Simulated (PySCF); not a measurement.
Species: CH₆AsFGe.
Cartesian coordinates in Å at the PBE0-D3(BJ)/def2-SVP level; atoms count from 1:
```xyz
10
CH6AsFGe angstrom
F     -1.002   -1.676    1.078
C     -1.270   -0.835    0.021
Ge    -0.242    0.838    0.247
As     2.121    0.354    0.457
H     -2.354   -0.629   -0.012
H     -0.986   -1.333   -0.921
H     -0.718    1.547    1.529
H     -0.491    1.758   -0.967
H      1.797   -0.927    1.219
H      2.130   -0.383   -0.881
```

Computed, not measured: TDDFT CAM-B3LYP/def2-SVPD, vertical, gas phase, core orbitals frozen in the response in PySCF 2.14.0, density-fitted response routines. The CAM-B3LYP/def2-SVPD calculation is non-relativistic and has no spin–orbit coupling, an omission that weighs most on arsenic and germanium.

Transition dipole moments from the ground state, in atomic units and in the frame of the coordinates above (overall signs are arbitrary), for the states with f of 0.002 or more among the lowest 7:

| state | E (eV) | μx | μy | μz |
| --- | --- | --- | --- | --- |
| S1 | 6.418 | -0.227 | 0.134 | 0.287 |
| S2 | 6.496 | 0.804 | 0.289 | 0.153 |
| S3 | 6.566 | -1.016 | 0.198 | -0.169 |
| S4 | 7.226 | -0.299 | -0.303 | -0.014 |
| S5 | 7.560 | -0.086 | 0.030 | 0.108 |
| S6 | 7.694 | 1.172 | -0.258 | 0.173 |
| S7 | 7.824 | -0.264 | 0.301 | 0.012 |

Task: What oscillator strength does each state have?

Result: f = (2/3) ΔE |μ|² with ΔE in hartree (27.2114 eV).

```
state  |μ|² (au)  |μ| (D)      f
   S1      0.152     0.99  0.024
   S2      0.753     2.21  0.120
   S3      1.100     2.67  0.177
   S4      0.181     1.08  0.032
   S5      0.020     0.36  0.004
   S6      1.469     3.08  0.277
   S7      0.160     1.02  0.031
```

Task: Which bond between heavy atoms lies closest to the direction of the S6 transition dipole?

Result: Ge3–As4, at 3° from it; next F1–C2 at 65°.

Task: What angle do the transition dipoles of S1 and S6 make?

Result: |cos θ| = |μa·μb| / (|μa| |μb|) = 0.53, so θ ≈ 58° (taken between 0 and 90°, since the signs are arbitrary).

Task: How is the summed strength of these states shared among x, y and z?

Result: (2/3) Σ ΔE μα² gives 0.566 for x, 0.069 for y and 0.029 for z, 0.664 in all.

Task: What peak molar absorption coefficient would the strongest computed level give as a lone Gaussian band 0.3 eV wide at half height?

Result: ε(max) = 2.175×10⁸ f / FWHM, with the width in cm⁻¹. S6: 2.175×10⁸ × 0.2770 / 2420 ≈ 25000 L mol⁻¹ cm⁻¹.

All these states lie below the vertical ionisation energy of 9.55 eV (ΔSCF).

Rough CPU time on one thread of a shared machine: about 40 s.

One conformer stands for the species.

Without π bonds the low states may be Rydberg-like; a valence basis with one diffuse set may place them up to an eV too high.

Time and hardware: the TDDFT CAM-B3LYP/def2-SVPD run behind this (10 atoms in its input) needed 44 s (wall time) on one thread (processor not recorded).
